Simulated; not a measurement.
A set of 12 reactions (group exchange), with CCSD(T)/CBS values in kJ/mol:

```
                                                                       reaction     ΔE
                        `CC[SiH](Cl)O[SiH3]` + BH₃ → `B[SiH](Cl)O[SiH3]` + `CC`   25.4
                    `NC(=O)[SiH2]F` + `[SiH3]Cl` → `NC(=O)[SiH2]Cl` + `F[SiH3]`   -2.1
                              `C[Si](C)(C)O` + SiH₄ → `C[Si](C)(O)[SiH3]` + CH₄    6.8
                                        `BOB` + `CN[SiH3]` → `BCN[SiH3]` + `BO`  107.1
                       `F[SiH2]O[SiH2]Cl` + SiH₄ → `F[SiH2]O[SiH2][SiH3]` + HCl  115.8
                                    `CCCCCCCC#N` + `CCC` → `CCCCCCCCCC#N` + CH₄    9.2
      `O=C[SiH2][SiH2][SiH3]` + `F[SiH3]` → `O=C[SiH2][SiH2]F` + `[SiH3][SiH3]`   18.2
   `C/C=C\[S][AlH2]` + `C[SiH2][SiH2]Cl` → `C[SiH2][SiH]([AlH2])Cl` + `C/C=C/S`  111.9
`C[Si](N)(O)O[SiH3]` + `C=C1CC1[SiH3]` → `N[Si](O)([SiH3])O[SiH3]` + `C=C1CC1C`   58.5
                           `F[C@H]1S[Si@@H]1F` + CH₄ → `C[Si@H]1S[C@H]1F` + H–F  125.7
                     `OC(=S)[SeH]` + `C[SiH]1CO1` → `C[Si]1([SeH])CO1` + `OC=S`  -82.8
                                  `C[S][AlH][F]` + CH₄ → `[CH3][AlH][S]C` + H–F  188.7
```

Computed with an electronic-structure code on PBE0-D4/def2-TZVP structures; ΔE is electronic, products minus reactants. CCSD(T)/CBS adds triple-zeta CCSD(T) − MP2 to the extrapolated MP2 energy (def2 sets, frozen cores). This one scheme is used for every species. Double bonds are as drawn, so ΔE can hold a change between cis and trans. DFT in def2-TZVPP. B3LYP here is the variant with VWN-RPA as its local correlation; programs differ in this. For Se outer-core shells are correlated without core-valence functions, which leaves a few kJ/mol of doubt a bond. Scalar relativity is left out up to krypton. Each species was taken in one conformer, which may not be the lowest.

(1) Give the mean, mean absolute and largest difference (level minus CCSD(T)/CBS, kJ/mol) for: r2SCAN-D4, B3LYP-D4, ωB97X-V, ωB97M-V, B2PLYP, r2SCAN, PBE0, B3LYP, HF/def2-TZVPP, SCS-MP2/def2-TZVPP, HF/def2-QZVPP, MP2/def2-QZVPP, HF/CBS(def2), MP2/CBS(def2). (Estimate.)

The largest T1 diagnostic in the set is 0.018, for `OC=S` (customary mark 0.02).

CCSD(T)/CBS is a level of theory with its own doubt, and the functionals carry their triple-zeta basis error, so these figures describe this set and don't rank the functionals.

## Answers

(1) Computed: 
```json
{"level": "r2SCAN-D4", "mean": "0.4", "mean absolute": "4.0", "largest": "8.5"}
{"level": "B3LYP-D4", "mean": "-0.4", "mean absolute": "4.1", "largest": "-10.2"}
{"level": "ωB97X-V", "mean": "0.0", "mean absolute": "2.6", "largest": "5.1"}
{"level": "ωB97M-V", "mean": "2.4", "mean absolute": "3.5", "largest": "6.3"}
{"level": "B2PLYP", "mean": "3.0", "mean absolute": "5.5", "largest": "11.5"}
{"level": "r2SCAN", "mean": "1.0", "mean absolute": "4.8", "largest": "9.5"}
{"level": "PBE0", "mean": "-3.5", "mean absolute": "7.3", "largest": "14.8"}
{"level": "B3LYP", "mean": "1.5", "mean absolute": "8.9", "largest": "20.9"}
{"level": "HF/def2-TZVPP", "mean": "8.1", "mean absolute": "12.8", "largest": "29.0"}
{"level": "SCS-MP2/def2-TZVPP", "mean": "4.5", "mean absolute": "4.5", "largest": "9.0"}
{"level": "HF/def2-QZVPP", "mean": "8.6", "mean absolute": "13.2", "largest": "29.4"}
{"level": "MP2/def2-QZVPP", "mean": "4.2", "mean absolute": "5.0", "largest": "14.0"}
{"level": "HF/CBS(def2)", "mean": "8.7", "mean absolute": "13.3", "largest": "29.5"}
{"level": "MP2/CBS(def2)", "mean": "4.0", "mean absolute": "5.0", "largest": "15.1"}
```

Wall times of runs on species here (2 to 30 atoms): PBE0-D4/def2-TZVPP single point (42 runs), 0.15 to 19 s each on 2 to 5 threads, plus one NVIDIA H100 GPU for 6 of the runs; r2SCAN-D4/def2-TZVPP single point (42 runs), 0.5 to 24 s each on 2 to 5 threads, plus one NVIDIA H100 GPU for 6 of the runs; wB97X-V/def2-TZVPP single point (42 runs), 0.4 to 32 s each on 2 to 5 threads, plus one NVIDIA H100 GPU for 6 of the runs; CCSD(T)/def2-QZVPP single point (13 runs), 0.75 s to 4.8 min each on 2 to 4 threads, plus one NVIDIA H100 GPU for 2 of the runs; PBE0-D4/def2-TZVP relaxation (42 runs), 0.65 s to 3 min each on 2 to 5 threads, plus one NVIDIA H100 GPU for 7 of the runs; PBE0-D4/def2-TZVP vibrational analysis (28 runs), 1.2 s to 7.8 min each on 2 to 4 threads, plus one NVIDIA H100 GPU for 2 of the runs. They ran on various AMD EPYC, Arm Neoverse and Intel Xeon processors (where recorded). Some hosts and some GPUs were shared, and the program was a development build.
